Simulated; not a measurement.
Group exchange: C3H8S + C2H8O2Si2 → C3H10SSi + C2H6O2Si

Species: C3H8S (2-propanethiol) `CC(C)S`, singlet; C2H8O2Si2 `O[SiH](O)/C=C/[SiH3]`, singlet; C3H10SSi `CC(C)S[SiH3]`, singlet; C2H6O2Si `C=C[SiH](O)O`, singlet. The partners trade H for SiH3: S–H and C–SiH3 bonds give way to S–SiH3 and C–H.

Shapes, held fixed at every level: PBE0-D4/def2-TZVP. Flexible molecules stand in one conformer, not always the lowest. Programs: an electronic-structure code. Electronic energies: no zero-point or thermal term.

Q: Estimate ΔE of this reaction.

A: The highest level, CCSD(T)/CBS estimate, gives ΔE = -61.7 kJ/mol; the levels span -63.1 to -58.0. The column of differences is taken from that level and isn't an error. No measured value is set beside it here. The CBS estimate extrapolates MP2 from def2-TZVPP and def2-QZVPP and adds CCSD(T) − MP2 in the triple-zeta set, cores frozen.

| level | kind | ΔE (kJ/mol) | less CCSD(T)/CBS estimate |
| --- | --- | --- | --- |
| HF/def2-TZVPP | Hartree–Fock | -58.0 | +3.7 |
| r2SCAN-D4/def2-TZVPP | meta-GGA | -62.6 | -0.9 |
| B3LYP-D4/def2-TZVPP | global hybrid | -60.3 | +1.4 |
| wB97X-V/def2-TZVPP | range-separated hybrid | -60.1 | +1.6 |
| B2PLYP/def2-TZVPP | double hybrid | -59.0 | +2.7 |
| MP2/def2-TZVPP | perturbation theory | -63.1 | -1.4 |
| CCSD(T)/CBS estimate | coupled cluster or CI | -61.7 | 0.0 |

Cost: 22 of the runs behind this (inputs of 11 to 15 atoms) took 2.6 s to 2.3 min of wall time each (median 4.6 s), on 2 to 4 threads of AMD EPYC 7R13 or Arm Neoverse V2 (where recorded), plus one NVIDIA H100 GPU for 10 of the runs. Some hosts and some GPUs were shared with other jobs. The program was a development build.
